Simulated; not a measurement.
The numbers below are computed, except where a source is named.
The radium ion Ra0.5+, configuration [Rn] 7s(up 1, down 0.5) (fractional occupations, a model configuration). Level of theory: scalar-relativistic Kohn-Sham, BLYP, spin-polarised, spherical densities, point nucleus (a radial shooting solver on a logarithmic mesh with Libxc functionals).

Radial electron density D(r) = 4 pi r^2 rho(r):

```
   r/bohr * D(r) (the largest magnitude, 170, reaches the edge; | marks zero)
 0.002062 |             *
 0.002419 |                *
 0.002839 |                   *
 0.003332 |                       *
 0.003941 |                           *
 0.004625 |                              *
 0.005428 |                                 *
  0.00637 |                                    *
 0.007475 |                                      *
 0.008772 |                                       *
  0.01029 |                                       *
  0.01208 |                                      *
  0.01429 |                                    *
  0.01677 |                                   *
  0.01968 |                                   *
  0.02309 |                                     *
   0.0271 |                                         *
   0.0318 |                                              *
  0.03732 |                                                   *
   0.0438 |                                                      *
  0.05181 |                                                     *
   0.0608 |                                                *
  0.07135 |                                            *
  0.08372 |                                           *
  0.09825 |                                              *
   0.1153 |                                                   *
   0.1353 |                                                   *
   0.1588 |                                            *
   0.1878 |                                  *
   0.2204 |                              *
   0.2587 |                                *
   0.3035 |                                    *
   0.3562 |                                  *
    0.418 |                          *
   0.4906 |                 *
   0.5757 |            *
    0.681 |          *
   0.7991 |         *
   0.9378 |       *
    1.101 |    *
    1.291 |   *
    1.516 |  *
    1.779 | *
    2.087 | *
    2.469 |*
    2.897 |*
      3.4 *
     3.99 *
    4.682 *
    5.495 *
    6.448 *
    7.567 *
    8.951 *
     10.5 *
    12.33 *
```

D(r) has 4 maxima, at r = 0.00935, 0.0449, 0.126, 0.313 bohr, and minima at 0.0185, 0.0798, 0.224 bohr, inside which lie 1.85, 10.90, 30.09 electrons.

Time and hardware: the calculation behind this took 0.45 s of wall time on one thread (processor not recorded).
